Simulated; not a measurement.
Reactions of CH₅BFNO (`NB(O)CF`).

Program: an electronic-structure code. Geometries: PBE0-D4/def2-TZVP. ΔE: electronic, gas phase. CBS: MP2 limit from def2 TZ/QZ plus the TZ coupled-cluster correction, frozen cores. This one scheme is used for every species, atoms too. Open shells (•) are unrestricted, without spin–orbit coupling. Spin–orbit coupling would lower the free atoms: a little for B, C, F, O. def2 core potentials past Kr. For Ge, W outer-core shells are correlated without core-valence functions, so the limit isn't a true one: a few kJ/mol of doubt a bond, and 10 to 20 or more in all where bonds break to atoms. Scalar relativity is left out up to krypton. One conformer a species, not always the lowest.

| reaction | CCSD/CBS(def2) (eV) | CCSD(T)/CBS(def2) (eV) |
| --- | --- | --- |
| `NB(O)CF` + `O[SiH3]` → `FCO[SiH3]` + `NBO` | 0.48 | 0.48 |
| `NB(O)CF` + HCl → `NB(O)Cl` + `CF` | -0.93 | -0.93 |
| `NB(O)CF` + H₂O → `OB(O)CF` + NH₃ | -0.04 | -0.04 |
| `NB(O)CF` + `C[O][GeH]([Cl])[S]C` → `CSB(O)CF` + `C[O][GeH]([NH2])[Cl]` | 0.91 | 0.90 |
| `NB(O)CF` → B• + C• + F• + 5 H• + N• + O• | 40.75 | 41.38 |
| `NB(O)CF` + `[Cl][GeH3]` → `NB(O)Cl` + `F[CH2][GeH3]` | 0.12 | 0.10 |
| `NB(O)CF` + H₂ → `NBO` + `CF` | -0.28 | -0.24 |
| `NB(O)CF` + H–F → `OB(F)CF` + NH₃ | -0.42 | -0.41 |
| `NB(O)CF` + `[O]=[W]([F])(=[S])[Cl]` → `OB(Cl)CF` + `[NH2][W](=[O])([F])=[S]` | 0.69 | 0.71 |
| `NB(O)CF` + `C=CB(S)Cl` → `C=CB(N)CF` + `OB(S)Cl` | 0.11 | 0.12 |

Largest T1 diagnostic: 0.022, for `[NH2][W](=[O])([F])=[S]`.

Wall-clock times of runs on species here (2 to 13 atoms): PBE0-D4/def2-TZVP relaxation (24 runs), 0.15 to 73 s each on 2 to 4 threads, plus one NVIDIA H100 GPU for 2 of the runs; PBE0-D4/def2-TZVP vibrational analysis (18 runs), 0.15 s to 2.3 min each on 2 to 4 threads. They ran on various AMD EPYC and Arm Neoverse processors (where recorded). Some hosts and some GPUs were shared, and the program was a development build.
